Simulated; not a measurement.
Input file for Al(H)2(F)(OH2) (AlFH₄O), SMILES O.[F][AlH2] (of its parts, which are bonded in the computed structure), neutral, multiplicity 1, PBE0-D3(BJ)/def2-TZVP.

Input:
```yaml
crystal:
  periodic: [false, false, false]
  atoms:
    - {symbol: Al, position_ang: [0.46415074, -0.52178001, -0.04460262]}
    - {symbol: H, position_ang: [0.97405951, -1.07057169, 1.30261925]}
    - {symbol: H, position_ang: [1.41174280, -0.46125426, -1.25895111]}
    - {symbol: F, position_ang: [-1.16462811, -0.68316516, -0.36196149]}
    - {symbol: O, position_ang: [0.24182906, 1.34510338, 0.36169450]}
    - {symbol: H, position_ang: [-0.67578415, 1.62610302, 0.26415352]}
    - {symbol: H, position_ang: [0.80304288, 2.07652237, 0.63610991]}
basis:
  gaussian:
    orbitals: def2-TZVP
hamiltonian:
  xc: pbe0
  dispersion: d3bj
relax: {f_tol: 0.002, max_steps: 200}
```

Log of the run:

```
WARN dft: RAYON_NUM_THREADS=1 ignored (pool sized by the plan → 1); use --threads N
Functional definition: PBE0
integrals: 0.04 GiB planned
762 factors; their error is unknown
mean field: 0.36 GiB planned
mean field evaluation 1: about -11417.8522 eV, gradient 5.7e1 eV
mean field evaluation 2: about -11412.6173 eV, gradient 8.3e1 eV
mean field evaluation 4: about -11422.6746 eV, gradient 3.4e0 eV
mean field evaluation 8: about -11422.6912 eV, gradient 3.7e-2 eV
mean field evaluation 16: about -11422.7181 eV, gradient 3.0e-5 eV
mean field -11422.71810961 eV, -419.7771479317 hartree, gradient 3.0e-5 eV, S^2 0.000000; 0 other end points of the search recorded, 0 dependent functions left out
the calculation of the forces begins
reference -11422.71813984 eV, -419.7771490427 hartree; 17, 17 occupied and 106, 106 virtual orbitals, 762 factors
relax step   1: F+E_penalty+E_count = -11422.79062714 eV  Δ(F+E_penalty+E_count) = +0.000e0 eV  max|allowed force component| = 6.332e-1 eV/Å  Δτ_max = 0.0000 Å  (24 SCF iters, accepted)
these checks for a lower state are left out or cut short: starts, cluster_reference, orbital_swaps, neighbouring_geometries, increment
integrals: 0.04 GiB planned
762 factors; their error is unknown
mean field: 0.36 GiB planned
mean field -11422.77185460 eV, -419.7791230239 hartree, gradient 1.1e-5 eV, S^2 0.000000; 0 other end points of the search recorded, 0 dependent functions left out
the calculation of the forces begins
reference -11422.77188502 eV, -419.7791241418 hartree; 17, 17 occupied and 106, 106 virtual orbitals, 762 factors
[...]
these checks for a lower state are left out or cut short: starts, cluster_reference, orbital_swaps, neighbouring_geometries, increment
integrals: 0.04 GiB planned
762 factors; their error is unknown
mean field: 0.36 GiB planned
mean field -11422.80354271 eV, -419.7802875404 hartree, gradient 1.8e-5 eV, S^2 0.000000; 0 other end points of the search recorded, 0 dependent functions left out
the calculation of the forces begins
reference -11422.80357319 eV, -419.7802886605 hartree; 17, 17 occupied and 106, 106 virtual orbitals, 762 factors
relax step  11: F+E_penalty+E_count = -11422.87546149 eV  Δ(F+E_penalty+E_count) = -2.137e-2 eV  max|allowed force component| = 2.274e-1 eV/Å  Δτ_max = 0.0975 Å  (27 SCF iters, accepted)
these checks for a lower state are left out or cut short: starts, cluster_reference, orbital_swaps, neighbouring_geometries, increment
integrals: 0.04 GiB planned
762 factors; their error is unknown
mean field: 0.36 GiB planned
mean field -11422.81735121 eV, -419.7807949932 hartree, gradient 1.3e-5 eV, S^2 0.000000; 0 other end points of the search recorded, 0 dependent functions left out
the calculation of the forces begins
reference -11422.81738161 eV, -419.7807961104 hartree; 17, 17 occupied and 106, 106 virtual orbitals, 762 factors
relax step  12: F+E_penalty+E_count = -11422.88955731 eV  Δ(F+E_penalty+E_count) = -1.410e-2 eV  max|allowed force component| = 1.638e-1 eV/Å  Δτ_max = 0.1000 Å  (27 SCF iters, accepted)
these checks for a lower state are left out or cut short: starts, cluster_reference, orbital_swaps, neighbouring_geometries, increment
integrals: 0.04 GiB planned
762 factors; their error is unknown
mean field: 0.36 GiB planned
mean field evaluation 96: about -11422.7995 eV, gradient 1.5e-1 eV
mean field -11422.82425812 eV, -419.7810488175 hartree, gradient 1.7e-5 eV, S^2 0.000000; 0 other end points of the search recorded, 0 dependent functions left out
the calculation of the forces begins
reference -11422.82428832 eV, -419.7810499272 hartree; 17, 17 occupied and 106, 106 virtual orbitals, 762 factors
relax step  13: F+E_penalty+E_count = -11422.89683766 eV  Δ(F+E_penalty+E_count) = -7.280e-3 eV  max|allowed force component| = 2.076e-1 eV/Å  Δτ_max = 0.1500 Å  (26 SCF iters, accepted)
these checks for a lower state are left out or cut short: starts, cluster_reference, orbital_swaps, neighbouring_geometries, increment
integrals: 0.04 GiB planned
762 factors; their error is unknown
mean field: 0.36 GiB planned
mean field -11422.79421635 eV, -419.7799448030 hartree, gradient 1.5e-5 eV, S^2 0.000000; 0 other end points of the search recorded, 0 dependent functions left out
the calculation of the forces begins
reference -11422.79424641 eV, -419.7799459077 hartree; 17, 17 occupied and 106, 106 virtual orbitals, 762 factors
relax step  14: F+E_penalty+E_count = -11422.86736311 eV  Δ(F+E_penalty+E_count) = +2.947e-2 eV  max|allowed force component| = 1.375e0 eV/Å  Δτ_max = 0.1726 Å  (27 SCF iters, rejected (line search))
these checks for a lower state are left out or cut short: starts, cluster_reference, orbital_swaps, neighbouring_geometries, increment
integrals: 0.04 GiB planned
762 factors; their error is unknown
mean field: 0.36 GiB planned
mean field -11422.83252105 eV, -419.7813524745 hartree, gradient 1.2e-5 eV, S^2 0.000000; 0 other end points of the search recorded, 0 dependent functions left out
the calculation of the forces begins
reference -11422.83255123 eV, -419.7813535837 hartree; 17, 17 occupied and 106, 106 virtual orbitals, 762 factors
relax step  15: F+E_penalty+E_count = -11422.90519574 eV  Δ(F+E_penalty+E_count) = -8.358e-3 eV  max|allowed force component| = 4.745e-2 eV/Å  Δτ_max = 0.0861 Å  (29 SCF iters, accepted)
these checks for a lower state are left out or cut short: starts, cluster_reference, orbital_swaps, neighbouring_geometries, increment
integrals: 0.04 GiB planned
762 factors; their error is unknown
mean field: 0.36 GiB planned
mean field -11422.83310197 eV, -419.7813738231 hartree, gradient 1.2e-5 eV, S^2 0.000000; 0 other end points of the search recorded, 0 dependent functions left out
the calculation of the forces begins
reference -11422.83313211 eV, -419.7813749307 hartree; 17, 17 occupied and 106, 106 virtual orbitals, 762 factors
relax step  16: F+E_penalty+E_count = -11422.90583381 eV  Δ(F+E_penalty+E_count) = -6.381e-4 eV  max|allowed force component| = 2.918e-2 eV/Å  Δτ_max = 0.0365 Å  (28 SCF iters, accepted)
these checks for a lower state are left out or cut short: starts, cluster_reference, orbital_swaps, neighbouring_geometries, increment
integrals: 0.04 GiB planned
762 factors; their error is unknown
mean field: 0.36 GiB planned
mean field evaluation 128: about -11422.8341 eV, gradient 1.2e-5 eV
mean field -11422.83406020 eV, -419.7814090372 hartree, gradient 1.2e-5 eV, S^2 0.000000; 0 other end points of the search recorded, 0 dependent functions left out
the calculation of the forces begins
reference -11422.83409039 eV, -419.7814101468 hartree; 17, 17 occupied and 106, 106 virtual orbitals, 762 factors
relax step  17: F+E_penalty+E_count = -11422.90680312 eV  Δ(F+E_penalty+E_count) = -9.693e-4 eV  max|allowed force component| = 1.291e-2 eV/Å  Δτ_max = 0.0394 Å  (27 SCF iters, accepted)
these checks for a lower state are left out or cut short: starts, cluster_reference, orbital_swaps, neighbouring_geometries, increment
integrals: 0.04 GiB planned
762 factors; their error is unknown
mean field: 0.36 GiB planned
mean field -11422.83419010 eV, -419.7814138109 hartree, gradient 1.2e-5 eV, S^2 0.000000; 0 other end points of the search recorded, 0 dependent functions left out
the calculation of the forces begins
reference -11422.83422030 eV, -419.7814149208 hartree; 17, 17 occupied and 106, 106 virtual orbitals, 762 factors
relax step  18: F+E_penalty+E_count = -11422.90692574 eV  Δ(F+E_penalty+E_count) = -1.226e-4 eV  max|allowed force component| = 1.047e-2 eV/Å  Δτ_max = 0.0132 Å  (29 SCF iters, accepted)
these checks for a lower state are left out or cut short: starts, cluster_reference, orbital_swaps, neighbouring_geometries, increment
integrals: 0.04 GiB planned
762 factors; their error is unknown
mean field: 0.36 GiB planned
mean field -11422.82563794 eV, -419.7810995252 hartree, gradient 1.2e-5 eV, S^2 0.000000; 0 other end points of the search recorded, 0 dependent functions left out
the calculation of the forces begins
reference -11422.82566810 eV, -419.7811006333 hartree; 17, 17 occupied and 106, 106 virtual orbitals, 762 factors
relax step  19: F+E_penalty+E_count = -11422.89836796 eV  Δ(F+E_penalty+E_count) = +8.558e-3 eV  max|allowed force component| = 5.240e-1 eV/Å  Δτ_max = 0.0209 Å  (29 SCF iters, rejected (line search))
these checks for a lower state are left out or cut short: starts, cluster_reference, orbital_swaps, neighbouring_geometries, increment
integrals: 0.04 GiB planned
762 factors; their error is unknown
mean field: 0.36 GiB planned
mean field -11422.83425069 eV, -419.7814160377 hartree, gradient 1.2e-5 eV, S^2 0.000000; 0 other end points of the search recorded, 0 dependent functions left out
the calculation of the forces begins
reference -11422.83428090 eV, -419.7814171479 hartree; 17, 17 occupied and 106, 106 virtual orbitals, 762 factors
relax step  20: F+E_penalty+E_count = -11422.90697690 eV  Δ(F+E_penalty+E_count) = -5.116e-5 eV  max|allowed force component| = 7.016e-3 eV/Å  Δτ_max = 0.0100 Å  (28 SCF iters, accepted)
these checks for a lower state are left out or cut short: starts, cluster_reference, orbital_swaps, neighbouring_geometries, increment
integrals: 0.04 GiB planned
762 factors; their error is unknown
mean field: 0.36 GiB planned
mean field -11422.83426635 eV, -419.7814166134 hartree, gradient 1.2e-5 eV, S^2 0.000000; 0 other end points of the search recorded, 0 dependent functions left out
the calculation of the forces begins
reference -11422.83429656 eV, -419.7814177236 hartree; 17, 17 occupied and 106, 106 virtual orbitals, 762 factors
relax step  21: F+E_penalty+E_count = -11422.90701130 eV  Δ(F+E_penalty+E_count) = -3.440e-5 eV  max|allowed force component| = 1.220e-2 eV/Å  Δτ_max = 0.0154 Å  (28 SCF iters, accepted)
these checks for a lower state are left out or cut short: starts, cluster_reference, orbital_swaps, neighbouring_geometries, increment
integrals: 0.04 GiB planned
762 factors; their error is unknown
mean field: 0.36 GiB planned
mean field evaluation 160: about -11422.8342 eV, gradient 2.7e-1 eV
mean field -11422.83426482 eV, -419.7814165572 hartree, gradient 1.2e-5 eV, S^2 0.000000; 0 other end points of the search recorded, 0 dependent functions left out
the calculation of the forces begins
reference -11422.83429504 eV, -419.7814176676 hartree; 17, 17 occupied and 106, 106 virtual orbitals, 762 factors
relax step  22: F+E_penalty+E_count = -11422.90699908 eV  Δ(F+E_penalty+E_count) = +1.221e-5 eV  max|allowed force component| = 1.113e-2 eV/Å  Δτ_max = 0.0046 Å  (30 SCF iters, rejected (line search))
these checks for a lower state are left out or cut short: starts, cluster_reference, orbital_swaps, neighbouring_geometries, increment
integrals: 0.04 GiB planned
762 factors; their error is unknown
mean field: 0.36 GiB planned
mean field -11422.83427506 eV, -419.7814169332 hartree, gradient 1.2e-5 eV, S^2 0.000000; 0 other end points of the search recorded, 0 dependent functions left out
the calculation of the forces begins
reference -11422.83430527 eV, -419.7814180435 hartree; 17, 17 occupied and 106, 106 virtual orbitals, 762 factors
relax step  23: F+E_penalty+E_count = -11422.90701973 eV  Δ(F+E_penalty+E_count) = -8.439e-6 eV  max|allowed force component| = 1.485e-3 eV/Å  Δτ_max = 0.0009 Å  (30 SCF iters, accepted)
integrals: 0.04 GiB planned
762 factors; their error is unknown
mean field: 0.36 GiB planned
mean field -11422.83427506 eV, -419.7814169332 hartree, gradient 7.5e-5 eV, S^2 0.000000; 1 other end points of the search recorded, 0 dependent functions left out
the calculation of the forces begins
reference -11422.83430527 eV, -419.7814180435 hartree; 17, 17 occupied and 106, 106 virtual orbitals, 762 factors
Total energy: -11422.90704994 eV, -419.7840913610 hartree
Atom 0 at     0.504347    -0.486281    -0.088501 Å, force     0.000053    -0.000018     0.000763 eV/Å
Atom 1 at     1.091092    -0.865332     1.343002 Å, force    -0.000034    -0.000130    -0.000213 eV/Å
Atom 2 at     1.343111    -0.648658    -1.420617 Å, force     0.000081    -0.000021    -0.000235 eV/Å
Atom 3 at    -1.161858    -0.628514    -0.261640 Å, force     0.000122     0.000089    -0.000017 eV/Å
Atom 4 at     0.322984     1.491404     0.182502 Å, force    -0.001164     0.001073     0.001104 eV/Å
Atom 5 at    -0.622468     1.667336     0.078415 Å, force     0.001306    -0.000148     0.000082 eV/Å
Atom 6 at     0.577204     1.781002     1.065902 Å, force    -0.000363    -0.000846    -0.001485 eV/Å
Dipole moment:    -0.009832     0.842631     0.373358 e Å
```

The calculation finished and met its thresholds.

Cost: very roughly 50 core-seconds.
